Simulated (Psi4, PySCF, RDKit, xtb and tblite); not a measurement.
Torsional profile of SMILES s1c(-c2c(C(F)(F)F)cccc2)ccc1. Scanned: dihedral C5–C10–C11–S15; all other coordinates were relaxed at GFN2-xTB. Points at φ and −φ are mirror images. Heavy atoms are numbered in the order of the SMILES FC(F)(F)c1ccccc1-c1cccs1, hydrogens after them in the order of the atoms that carry them; the mirror image has the same energies with the sign of each dihedral reversed.

- MMFF94 // GFN2-xTB (RDKit)
- GFN2-xTB (xtb and tblite)
- RMP2/3-21G = restricted MP2 (frozen core)/3-21G // GFN2-xTB (PySCF)
- PBE-D3(BJ)/def2-SVP // GFN2-xTB (Psi4)

Energies relative to the lowest point of each profile, in kJ/mol; the last columns give the difference from PBE-D3(BJ):

```json
[
 {"φ / °": "-160", "MMFF94": "27.3", "GFN2-xTB": "3.3", "RMP2/3-21G": "5.8", "PBE-D3(BJ)/def2-SVP": "4.0", "MMFF94 − PBE-D3(BJ)/def2-SVP": "23.3", "GFN2-xTB − PBE-D3(BJ)/def2-SVP": "-0.6", "RMP2/3-21G − PBE-D3(BJ)/def2-SVP": "1.8"},
 {"φ / °": "-140", "MMFF94": "9.5", "GFN2-xTB": "0.0", "RMP2/3-21G": "0.4", "PBE-D3(BJ)/def2-SVP": "0.0", "MMFF94 − PBE-D3(BJ)/def2-SVP": "9.5", "GFN2-xTB − PBE-D3(BJ)/def2-SVP": "0.0", "RMP2/3-21G − PBE-D3(BJ)/def2-SVP": "0.4"},
 {"φ / °": "-120", "MMFF94": "0.6", "GFN2-xTB": "1.8", "RMP2/3-21G": "0.0", "PBE-D3(BJ)/def2-SVP": "1.5", "MMFF94 − PBE-D3(BJ)/def2-SVP": "-0.9", "GFN2-xTB − PBE-D3(BJ)/def2-SVP": "0.3", "RMP2/3-21G − PBE-D3(BJ)/def2-SVP": "-1.5"},
 {"φ / °": "-100", "MMFF94": "0.0", "GFN2-xTB": "6.2", "RMP2/3-21G": "0.8", "PBE-D3(BJ)/def2-SVP": "5.6", "MMFF94 − PBE-D3(BJ)/def2-SVP": "-5.6", "GFN2-xTB − PBE-D3(BJ)/def2-SVP": "0.6", "RMP2/3-21G − PBE-D3(BJ)/def2-SVP": "-4.8"},
 {"φ / °": "-80", "MMFF94": "1.9", "GFN2-xTB": "8.5", "RMP2/3-21G": "4.1", "PBE-D3(BJ)/def2-SVP": "8.3", "MMFF94 − PBE-D3(BJ)/def2-SVP": "-6.4", "GFN2-xTB − PBE-D3(BJ)/def2-SVP": "0.2", "RMP2/3-21G − PBE-D3(BJ)/def2-SVP": "-4.2"},
 {"φ / °": "-60", "MMFF94": "7.5", "GFN2-xTB": "6.3", "RMP2/3-21G": "2.7", "PBE-D3(BJ)/def2-SVP": "5.5", "MMFF94 − PBE-D3(BJ)/def2-SVP": "2.0", "GFN2-xTB − PBE-D3(BJ)/def2-SVP": "0.8", "RMP2/3-21G − PBE-D3(BJ)/def2-SVP": "-2.8"},
 {"φ / °": "-40", "MMFF94": "19.5", "GFN2-xTB": "6.8", "RMP2/3-21G": "6.9", "PBE-D3(BJ)/def2-SVP": "7.1", "MMFF94 − PBE-D3(BJ)/def2-SVP": "12.4", "GFN2-xTB − PBE-D3(BJ)/def2-SVP": "-0.2", "RMP2/3-21G − PBE-D3(BJ)/def2-SVP": "-0.2"},
 {"φ / °": "-20", "MMFF94": "37.4", "GFN2-xTB": "12.7", "RMP2/3-21G": "17.7", "PBE-D3(BJ)/def2-SVP": "14.3", "MMFF94 − PBE-D3(BJ)/def2-SVP": "23.1", "GFN2-xTB − PBE-D3(BJ)/def2-SVP": "-1.6", "RMP2/3-21G − PBE-D3(BJ)/def2-SVP": "3.4"},
 {"φ / °": "0", "MMFF94": "51.5", "GFN2-xTB": "19.0", "RMP2/3-21G": "28.2", "PBE-D3(BJ)/def2-SVP": "20.6", "MMFF94 − PBE-D3(BJ)/def2-SVP": "31.0", "GFN2-xTB − PBE-D3(BJ)/def2-SVP": "-1.6", "RMP2/3-21G − PBE-D3(BJ)/def2-SVP": "7.7"},
 {"φ / °": "20", "MMFF94": "37.4", "GFN2-xTB": "12.7", "RMP2/3-21G": "17.7", "PBE-D3(BJ)/def2-SVP": "14.3", "MMFF94 − PBE-D3(BJ)/def2-SVP": "23.1", "GFN2-xTB − PBE-D3(BJ)/def2-SVP": "-1.6", "RMP2/3-21G − PBE-D3(BJ)/def2-SVP": "3.4"},
 {"φ / °": "40", "MMFF94": "19.5", "GFN2-xTB": "6.8", "RMP2/3-21G": "6.9", "PBE-D3(BJ)/def2-SVP": "7.1", "MMFF94 − PBE-D3(BJ)/def2-SVP": "12.4", "GFN2-xTB − PBE-D3(BJ)/def2-SVP": "-0.2", "RMP2/3-21G − PBE-D3(BJ)/def2-SVP": "-0.2"},
 {"φ / °": "60", "MMFF94": "7.5", "GFN2-xTB": "6.3", "RMP2/3-21G": "2.7", "PBE-D3(BJ)/def2-SVP": "5.5", "MMFF94 − PBE-D3(BJ)/def2-SVP": "2.0", "GFN2-xTB − PBE-D3(BJ)/def2-SVP": "0.8", "RMP2/3-21G − PBE-D3(BJ)/def2-SVP": "-2.8"},
 {"φ / °": "80", "MMFF94": "1.9", "GFN2-xTB": "8.5", "RMP2/3-21G": "4.1", "PBE-D3(BJ)/def2-SVP": "8.3", "MMFF94 − PBE-D3(BJ)/def2-SVP": "-6.4", "GFN2-xTB − PBE-D3(BJ)/def2-SVP": "0.2", "RMP2/3-21G − PBE-D3(BJ)/def2-SVP": "-4.2"},
 {"φ / °": "100", "MMFF94": "0.0", "GFN2-xTB": "6.2", "RMP2/3-21G": "0.8", "PBE-D3(BJ)/def2-SVP": "5.6", "MMFF94 − PBE-D3(BJ)/def2-SVP": "-5.6", "GFN2-xTB − PBE-D3(BJ)/def2-SVP": "0.6", "RMP2/3-21G − PBE-D3(BJ)/def2-SVP": "-4.8"},
 {"φ / °": "120", "MMFF94": "0.6", "GFN2-xTB": "1.8", "RMP2/3-21G": "0.0", "PBE-D3(BJ)/def2-SVP": "1.5", "MMFF94 − PBE-D3(BJ)/def2-SVP": "-0.9", "GFN2-xTB − PBE-D3(BJ)/def2-SVP": "0.3", "RMP2/3-21G − PBE-D3(BJ)/def2-SVP": "-1.5"},
 {"φ / °": "140", "MMFF94": "9.5", "GFN2-xTB": "0.0", "RMP2/3-21G": "0.4", "PBE-D3(BJ)/def2-SVP": "0.0", "MMFF94 − PBE-D3(BJ)/def2-SVP": "9.5", "GFN2-xTB − PBE-D3(BJ)/def2-SVP": "0.0", "RMP2/3-21G − PBE-D3(BJ)/def2-SVP": "0.4"},
 {"φ / °": "160", "MMFF94": "27.3", "GFN2-xTB": "3.3", "RMP2/3-21G": "5.8", "PBE-D3(BJ)/def2-SVP": "4.0", "MMFF94 − PBE-D3(BJ)/def2-SVP": "23.3", "GFN2-xTB − PBE-D3(BJ)/def2-SVP": "-0.6", "RMP2/3-21G − PBE-D3(BJ)/def2-SVP": "1.8"},
 {"φ / °": "180", "MMFF94": "44.0", "GFN2-xTB": "10.0", "RMP2/3-21G": "13.6", "PBE-D3(BJ)/def2-SVP": "8.3", "MMFF94 − PBE-D3(BJ)/def2-SVP": "35.7", "GFN2-xTB − PBE-D3(BJ)/def2-SVP": "1.7", "RMP2/3-21G − PBE-D3(BJ)/def2-SVP": "5.3"}
]
```

MMFF94 is furthest from PBE-D3(BJ)/def2-SVP at 180 (35.7 kJ/mol, above); its mean absolute difference over the points is 12.9 kJ/mol.

GFN2-xTB is furthest from PBE-D3(BJ)/def2-SVP at 180 (1.7 kJ/mol, above); its mean absolute difference over the points is 0.7 kJ/mol.

RMP2/3-21G is furthest from PBE-D3(BJ)/def2-SVP at 0 (7.7 kJ/mol, above); its mean absolute difference over the points is 2.9 kJ/mol.
